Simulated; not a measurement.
Ideal-gas functions of BBrClH₃OSi, SMILES `[SiH3]OB(Cl)Br` at 600 K and 1 bar, from a frequency run at PBE0-D4/def2-TZVP.

Molar mass 173.28 g/mol, point group Cs (symmetry number 1), electronic degeneracy 1, moments of inertia 267.751, 340.605, 602.362 u Å². Harmonic wavenumbers (cm⁻¹, unscaled): 83, 85, 106, 207, 326, 424, 503, 717, 723, 831, 913, 947, 955, 958, 1406, 2252, 2262, 2270.

Use S(trans) = R[1.5 ln M + 2.5 ln T − 1.1517]; rotational temperatures θ = 24.2544 K / I; S(rot) = R[ln(√π/σ · √(T³/θAθBθC)) + 1.5]; for each mode x = 1.438777 ν̃/T, S = R[x/(eˣ − 1) − ln(1 − e⁻ˣ)] and H = RT x/(eˣ − 1); 1 cm⁻¹ = 0.0119627 kJ/mol; R = 8.31446 J/(mol·K).

Question: By hand: the entropy, in J/(mol·K).

Answer: Translation 187.7. Rotation: θ = 0.0906, 0.0712, 0.0403 K, giving 131.3. Vibration, mode by mode: 21.75, 21.55, 19.73, 14.22, 10.57, 8.53, 7.24, 4.76, 4.71, 3.83, 3.28, 3.08, 3.03, 3.02, 1.29, 0.24, 0.24, 0.23, in all 131.3. Electronic 0.0. Sum 450.3 J/(mol·K).

Question: By hand: H − E and G − E in kJ/mol, counted from the electronic energy.

Answer: Zero-point energy ½ × 15968 × 0.0119627 = 95.5; thermal vibration 37.5; translation, rotation and pV give 4 RT = 20.0. H − E = 153.0 kJ/mol, and G − E = 153.0 − 600 × 450.3/1000 = -117.2 kJ/mol.

Vibration gives 29 % of the entropy, 63.0 J/(mol·K) of it from the modes under 150 cm⁻¹: soft modes count most, and the harmonic formula is weakest for them. The sum counts one conformer and one mirror image; others add a mixing term.

Wall times of runs on this molecule (8 atoms): PBE0-D4/def2-TZVP relaxation, 41 s; PBE0-D4/def2-TZVP vibrational analysis, 2.7 min. They ran on 4 threads of Arm Neoverse V1. The hosts were shared, and the program was a development build.
